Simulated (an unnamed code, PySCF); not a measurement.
C4H4BN, SMILES C#CB1C=NC1.

Geometry: B3LYP-D3(BJ)/def2-SVP. The structure was generated by enumeration, and PubChem lists no compound with its InChIKey, so it may never have been made.

Vertical ionisation energy (IE) and electron affinity (EA) in eV. Rows of orbital energies are one-electron estimates. Where ΔSCF, EOM or ADC give a negative EA the extra electron is unbound and the value depends on the basis.

```csv
level,IE,EA
"−ε(HOMO), −ε(LUMO), r2SCAN/def2-TZVP (PySCF)",6.26,2.88
"−ε(HOMO), −ε(LUMO), PBE/def2-TZVP (PySCF)",6.03,3.08
"ΔSCF, PBE0/def2-SVPD (unnamed code), final states of multiplicity 2 and 2",9.37,0.38
"ΔSCF, PBE/def2-SVPD (unnamed code), final states of multiplicity 2 and 2",…,…
```

Problem. Fill in the missing entries. (Estimate from the structure and the level; the computed values follow.)

Solution. 
- ΔSCF, PBE/def2-SVPD (unnamed code), final states of multiplicity 2 and 2, IE: 9.21
- ΔSCF, PBE/def2-SVPD (unnamed code), final states of multiplicity 2 and 2, EA: 0.42

Problem. What vertical singlet–triplet gap does ΔSCF give with PBE0/def2-SVPD (unnamed code) and with PBE/def2-SVPD (unnamed code)? (Estimate from the structure and the level; the computed values follow.)

Solution. 2.68 and 2.60 eV (triplet above singlet where positive).
